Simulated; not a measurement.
**Molecular dynamics of LiMo16**

input.yaml

```yaml
accuracy: low
crystal:
  lattice:
    - [6.3, 0.0, 0.0]
    - [0.0, 6.3, 0.0]
    - [0.0, 0.0, 6.3]
  atoms:
    - { symbol: Mo, position: [-0.00640828, 0.00010433, -0.00051079] }
    - { symbol: Mo, position: [0.49475991, -0.00850029, -0.00012501] }
    - { symbol: Mo, position: [-0.05513465, 0.54291175, 0.04924521] }
    - { symbol: Mo, position: [-0.00674516, -0.00801608, 0.49842293] }
    - { symbol: Mo, position: [0.24277542, 0.24382803, 0.24246929] }
    - { symbol: Mo, position: [0.48586064, 0.49264691, -0.00087497] }
    - { symbol: Mo, position: [0.50457765, -0.0181582, 0.48836044] }
    - { symbol: Mo, position: [0.74172432, 0.24321924, 0.25098221] }
    - { symbol: Mo, position: [-0.00633919, 0.49298146, 0.50655081] }
    - { symbol: Mo, position: [0.24371225, 0.74507805, 0.25158603] }
    - { symbol: Mo, position: [0.29278636, 0.19453881, 0.70096225] }
    - { symbol: Mo, position: [0.49475194, 0.49348664, 0.49792743] }
    - { symbol: Mo, position: [0.73182484, 0.75484665, 0.2612431] }
    - { symbol: Mo, position: [0.74974288, 0.24335243, 0.74979067] }
    - { symbol: Mo, position: [0.24272594, 0.7358975, 0.75033616] }
    - { symbol: Mo, position: [0.74166152, 0.74451784, 0.74970131] }
    - { symbol: Li, position: [0.11480662, 0.36646755, 0.87339022] }
basis:
  ecutwfc: 420.0
kpoints:
  mp_grid: { grid: [2, 2, 2] }
hamiltonian:
  xc: pbesol
scf:
  occupations: { method: fermi_dirac, width: 0.1 }
  lower_state_search: "off"
md:
  timestep: 1
  n_steps: 190
  ensemble: nvt_langevin
  temperature: 900.0
  initial_velocities: maxwell_boltzmann
  seed: 21466
  friction: 0.02
```

Command:

```bash
$ dft run input.yaml --threads 2 --pin off --max-ram 5120MiB --backend cpu --events-out ev --progress --plain --runs-dir out
```

It starts from a relaxed structure.

Output, in part (step lines):

```
md step     0: t =     0.00 fs  T =   847.1 K  F+E_penalty+E_count = -78557.72238900 eV  E_kin = 1.861344 eV  (7 SCF iters)
md step     1: t =     1.00 fs  T =   856.3 K  F+E_penalty+E_count = -78557.71071577 eV  E_kin = 1.881588 eV  (6 SCF iters)
md step     2: t =     2.00 fs  T =   809.5 K  F+E_penalty+E_count = -78557.67952605 eV  E_kin = 1.778919 eV  (6 SCF iters)
md step     3: t =     3.00 fs  T =   813.4 K  F+E_penalty+E_count = -78557.63503801 eV  E_kin = 1.787370 eV  (6 SCF iters)
md step     4: t =     4.00 fs  T =   847.0 K  F+E_penalty+E_count = -78557.57774442 eV  E_kin = 1.861275 eV  (6 SCF iters)
md step     5: t =     5.00 fs  T =   814.3 K  F+E_penalty+E_count = -78557.51527182 eV  E_kin = 1.789441 eV  (5 SCF iters)
md step     6: t =     6.00 fs  T =   841.8 K  F+E_penalty+E_count = -78557.45833572 eV  E_kin = 1.849756 eV  (5 SCF iters)
md step     7: t =     7.00 fs  T =   863.8 K  F+E_penalty+E_count = -78557.41686271 eV  E_kin = 1.898027 eV  (5 SCF iters)
[... lines left out ...]
md step   189: t =   189.00 fs  T =   690.3 K  F+E_penalty+E_count = -78555.46593384 eV  E_kin = 1.516931 eV  (5 SCF iters)
md step   190: t =   190.00 fs  T =   725.5 K  F+E_penalty+E_count = -78555.46680646 eV  E_kin = 1.594315 eV  (6 SCF iters)
```

The steps, from the saved trajectory:

| time (fs) | T (K) | potential energy less start (eV) |
| --- | --- | --- |
| 0.0 | 847 | 0.000 |
| 6.0 | 842 | 0.264 |
| 12.0 | 848 | 0.354 |
| 18.0 | 650 | 0.603 |
| 24.0 | 602 | 0.940 |
| 30.0 | 681 | 1.127 |
| 36.0 | 506 | 1.389 |
| 42.0 | 435 | 1.554 |
| 48.0 | 557 | 1.680 |
| 54.0 | 455 | 1.778 |
| 60.0 | 685 | 1.847 |
| 66.0 | 592 | 2.042 |
| 72.0 | 460 | 2.111 |
| 78.0 | 443 | 2.055 |
| 84.0 | 570 | 1.969 |
| 90.0 | 584 | 1.958 |
| 96.0 | 726 | 1.802 |
| 102.0 | 772 | 1.471 |
| 108.0 | 570 | 1.400 |
| 114.0 | 543 | 1.315 |
| 120.0 | 594 | 1.121 |
| 126.0 | 688 | 1.297 |
| 132.0 | 831 | 1.590 |
| 138.0 | 953 | 1.606 |
| 144.0 | 923 | 1.549 |
| 150.0 | 822 | 1.647 |
| 156.0 | 857 | 1.671 |
| 162.0 | 882 | 1.801 |
| 168.0 | 810 | 2.038 |
| 174.0 | 782 | 2.126 |
| 180.0 | 677 | 2.192 |
| 186.0 | 653 | 2.244 |

The run went to its last step. The mean temperature of the second half is 15 % below the set value. A run of 0.19 ps of so small a system gives no equilibrium averages. Limits of this set-up: coarse k mesh, low accuracy level.

Mean squared displacements from the first frame to the last, about the centre of mass: Mo 0.03 Å², Li 0.23 Å².

Last frame:

```xyz
17
Lattice="6.3000 0.0000 0.0000 0.0000 6.3000 0.0000 0.0000 0.0000 6.3000" Properties=species:S:1:pos:R:3
Mo 0.004 -0.015 -0.162
Mo 3.140 -0.191 -0.106
Mo -0.344 3.010 0.252
Mo -0.262 -0.053 3.089
Mo 1.526 1.526 1.485
Mo 3.099 3.039 -0.062
Mo 3.195 -0.207 3.073
Mo 4.644 1.354 1.563
Mo 0.106 2.857 3.076
Mo 1.614 4.702 1.412
Mo 1.700 0.962 4.248
Mo 3.132 3.031 3.115
Mo 4.761 4.613 1.462
Mo 4.667 1.512 4.646
Mo 1.554 4.576 4.546
Mo 4.837 4.695 4.492
Li 1.125 2.454 5.270
```

Run time: 17 min on 2 threads of Arm Neoverse V2, with other jobs on the host, peak memory 0.9 GiB.
